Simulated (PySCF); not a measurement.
H2Cl2Si, charge +1, doublet, geometry from GFN2-xTB (a state made from the parent by changing its charge; the spin is typed, not shown lowest); WB97X/def2-SVP in PySCF.

A correct input:

The PySCF input:
```python
from pyscf import gto, scf, dft

mol = gto.M(
    atom='''
Si   -0.025752   -0.649818    0.028474
Cl    1.719951    0.296960    0.031048
Cl   -1.691219    0.428031   -0.062817
H    -0.093101   -1.563016    1.200824
H    -0.034800   -1.664367   -1.059403
''',
    basis='def2-svp',
    charge=1,
    spin=1,
    verbose=4,
)

mf = dft.UKS(mol)
mf.xc = 'wb97x'
mf.kernel()
```

It converges to -1210.37052 Eh.

Edit:
```diff
 mf = dft.UKS(mol)
-mf.xc = 'wb97x'
+mf.xc = 'wb977x'
 mf.kernel()
```

Q: What happens when this is run?

A: The functional is misspelt as wb977x. The program stops before any SCF cycle: `KeyError: "LibXCFunctional: name 'WB977X' not found."`.

Edit:
```diff
     atom='''
-Si   -0.025752   -0.649818    0.028474
-Cl    1.719951    0.296960    0.031048
-Cl   -1.691219    0.428031   -0.062817
-H    -0.093101   -1.563016    1.200824
-H    -0.034800   -1.664367   -1.059403
+Si   -0.02575223   -0.64981803    0.02847438
+Cl    1.71995071    0.29695952    0.03104826
+Cl   -1.69121941    0.42803083   -0.06281662
+H    -0.09310054   -1.56301606    1.20082412
+H    -0.03480039   -1.66436741
 ''',
```

Q: What does the program do after this edit?

A: The z coordinate of atom 5 was lost. The program stops before any SCF cycle: `ValueError: Coordinates error in H    -0.03480039   -1.66436741`.

Edit:
```diff
 mf.xc = 'wb97x'
+mf.max_cycle = 3
 mf.kernel()
```

Q: What happens when this is run?

A: max_cycle is too small for the SCF. The run doesn't converge: `SCF not converged.`.

Edit:
```diff
 mf.xc = 'wb97x'
+mf.disp = 'd3-bj'
 mf.kernel()
```

Q: What does the program do after this edit?

A: The dispersion key is misspelt. The program stops before any SCF cycle: `ValueError: Unknown dispersion version d3-bj.`.
